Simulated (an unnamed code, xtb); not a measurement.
Molecule: BeCl (charge 0, doublet). SMILES: [Be][Cl]

Atoms: Be1, Cl2. Bonds: Be1-Cl2.

Optimised bond lengths (Å) and angles (degrees) at several levels: GFN1-xTB with xtb; SVWN5/def2-TZVP with the unnamed code; r2SCAN/def2-TZVP with the unnamed code; B3LYP-D3(BJ)/def2-TZVP with the unnamed code; wB97X-V/def2-TZVP with the unnamed code.

```csv
coordinate,GFN1-xTB,SVWN5/def2-TZVP,r2SCAN/def2-TZVP,B3LYP-D3(BJ)/def2-TZVP,wB97X-V/def2-TZVP
Be1-Cl2,?,1.805,1.817,1.816,1.817
```

Task: What belongs in the gaps?

Result: 
- Be1-Cl2, GFN1-xTB: 1.824
